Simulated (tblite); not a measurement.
Compound: C₆H₁₁FO.
SMILES with atom numbers: `[CH3:1][CH2:2][C@@H:3]1[CH2:4][O:5][CH2:6][C@H:7]1[F:8]` (hydrogens: H9, H10, H11 on C1; H12, H13 on C2; H14 on C3; H15, H16 on C4; H17, H18 on C6; H19 on C7)

Computed with GFN2-xTB (tblite), gas phase: nudged elastic band of 9 images (0 to 8), spring 0.2 eV/Å², climbing image at the end, force threshold 0.05 eV/Å. No saddle search or frequency run followed, so the top image need not be a first-order saddle, and its height can exceed the method's true barrier by a kcal/mol or more.

The band describes a rotation about C2–C3 (chain CH2 carbon, sp3 CH carbon), followed by the dihedral C1–C2–C3–C4, from the optimised start (-174°) to a second optimised geometry at -76°.

**Question.** How does the energy change from image to image?

**Answer.** 
| image | dihedral (°) | E (kcal/mol) | C2–C3 (Å) | C1···C4 (Å) | largest true force (eV/Å) |
| --- | --- | --- | --- | --- | --- |
| 0 | -174 | 0.00 | 1.530 | 3.91 | 0.01 |
| 1 | -163 | 0.40 | 1.531 | 3.89 | 0.06 |
| 2 | -151 | 1.32 | 1.534 | 3.85 | 0.05 |
| 3 | -138 | 2.17 | 1.537 | 3.78 | 0.05 |
| 4 | -126 | 2.55 | 1.538 | 3.70 | 0.05 |
| 5 | -114 | 2.29 | 1.537 | 3.59 | 0.05 |
| 6 | -102 | 1.50 | 1.535 | 3.47 | 0.05 |
| 7 | -89 | 0.54 | 1.532 | 3.33 | 0.04 |
| 8 | -76 | 0.02 | 1.530 | 3.21 | 0.01 |

Barriers of this band. The top is image 4 at -126°: 2.6 kcal/mol in either direction, as the ends lie within 0.002 eV of each other. The central bond is 0.008 Å longer at the top than at the start.

**Question.** What rate follows at 298 K for crossing this barrier forward?

**Answer.** Taking the electronic barrier for the free energy of activation (no zero-point or entropy terms, transmission 1), rate = (kT/h)·exp(−ΔE/kT) ≈ 8 × 10^10 s⁻¹, whose inverse is 1 × 10^-11 s. An error of 1 kcal/mol in the barrier changes this by a factor of 5, and the method and the loose band can each miss by that much or more.

**Question.** How long is the path, and how are the images spaced?

**Answer.** Cartesian distances between aligned neighbours (all atoms, Å): 0.60, 0.62, 0.62, 0.62, 0.61, 0.62, 0.64, 0.75; the sum is 5.06 Å, and the top lies 48 % of the way along.

What follows is the cost of the whole band run. Time: 2.6 s; peak memory 0.18 GiB. Hardware: an Arm Neoverse V1 with one thread (shared host).
